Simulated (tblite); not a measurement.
C₈H₁₁FNP.
SMILES: `c1(cc(C(C)(C)C)ncp1)F`

Computed with GFN2-xTB (tblite): harmonic, unscaled wavenumbers at the GFN2-xTB geometry, gas phase. Against measured fundamentals such values can be off by several per cent, at times by over 20.

Harmonic wavenumbers (cm⁻¹): 34.2, 81.1, 153.5, 168.8, 173.1, 221.9, 239.9, 280.6, 284.2, 296.2, 353.8, 361.6, 401.5, 409.6, 459.6, 511.8, 512.4, 630.2, 676.7, 755.4, 813.2, 826.3, 854.3, 869.0, 944.1, 962.8, 966.1, 967.5, 1033.4, 1036.3, 1087.4, 1158.8, 1228.0, 1229.5, 1243.7, 1279.6, 1339.5, 1364.3, 1404.0, 1404.8, 1427.1, 1448.3, 1480.7, 1490.6, 1491.5, 1498.7, 1503.9, 1510.2, 1543.2, 3004.3, 3030.7, 3032.0, 3032.3, 3034.6, 3039.1, 3042.0, 3044.4, 3053.7, 3059.4, 3085.8.

A = 1750, B = 645.7, C = 526.1 MHz; mass 171.061 u (most abundant isotopes); point group Cs, symmetry number 1.

Zero-point energy?

Half the sum of the wavenumbers: 37936 cm⁻¹ = 453.81 kJ/mol.

What is S at 400 K and 1 bar for an ideal gas of classical rigid rotors and harmonic oscillators?

Translation 179.09, rotation 131.99, vibration 195.88: S = 507.0 J/(mol K).

And Cp and H(400 K) − H(0)?

Cp = 240.28 J/(mol K), of which vibrations give 207.02 (their classical limit is 60 R = 498.9); H(400 K) − H(0) = 55.25 kJ/mol without the zero-point energy, 41.95 from vibrations.

How do the functions run with temperature in this model?

```tsv
T (K)	S (J/(mol K))	Cp (J/(mol K))	H − H(0) (kJ/mol)	G − H(0) (kJ/mol)	ln q(vib)
100	301.2	84.5	5.49	-24.63	1.76
200	378.0	141.3	16.89	-58.71	4.66
300	445.0	192.3	33.58	-99.91	7.79
500	565.2	281.7	81.41	-201.17	14.08
800	718.1	367.8	180.04	-394.44	23.11
1000	804.3	404.5	257.46	-546.87	28.69
```

q(vib) and H(0) count from the zero-point level.

Which modes carry the vibrational entropy at 400 K?

34.2 cm⁻¹: 25.74; 81.1 cm⁻¹: 18.59; 153.5 cm⁻¹: 13.36; 168.8 cm⁻¹: 12.59; 173.1 cm⁻¹: 12.39; 221.9 cm⁻¹: 10.41 J/(mol K); the other 54 give 102.81 together.

Hindered rotation and anharmonicity are outside this model.

The values belong to the conformer `[CH3:1][C:2]([CH3:3])([CH3:4])[c:5]1[cH:6][c:7]([F:8])[p:9][cH:10][n:11]1`: C1–C2–C5–C6 180°.
